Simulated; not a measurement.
Values are calculated unless marked as measured or tabulated.
Ga2+, configuration [Ar] 3d10 4s1.

Level of theory: scalar-relativistic Kohn-Sham, PBE, spin-unpolarised, spherical densities, finite nucleus; Fermi nuclear charge, rms radius 3.9973 fm (a radial shooting solver on a logarithmic mesh with Libxc functionals).

Energy parts (Ry):
total: -3885.88345
kinetic: 3951.98819
electron-nucleus: -9321.77343
Hartree: 1633.91668
exchange-correlation: -150.01490

Orbitals (lengths in bohr, moments of r in powers of bohr; r(max) is where P^2 peaks):
orbital,occ.,eigenvalue (Ry),r(max),<1/r>,<r^2>,<r>
1s,2,-753.3910,0.03178,31.30,0.003178,0.04860
2s,2,-94.26438,0.1824,6.846,0.05597,0.2178
2p,6,-82.25148,0.1464,6.715,0.04458,0.1907
3s,2,-12.38139,0.5646,2.184,0.4908,0.6520
3p,6,-8.76077,0.5670,2.030,0.5439,0.6791
3d,10,-2.89278,0.5335,1.660,0.8242,0.7980
4s,1,-1.91607,1.778,0.6281,4.912,2.077

The highest occupied level is 4s at -26.070 eV. The electron density at the nucleus is 2.855e+04 e/bohr^3 (large components only).

Run on one thread of a shared host, so times are rough (Arm Neoverse V2): 0.08 s of CPU time, 0.08 s wall, 16 iterations on 2198 mesh points.
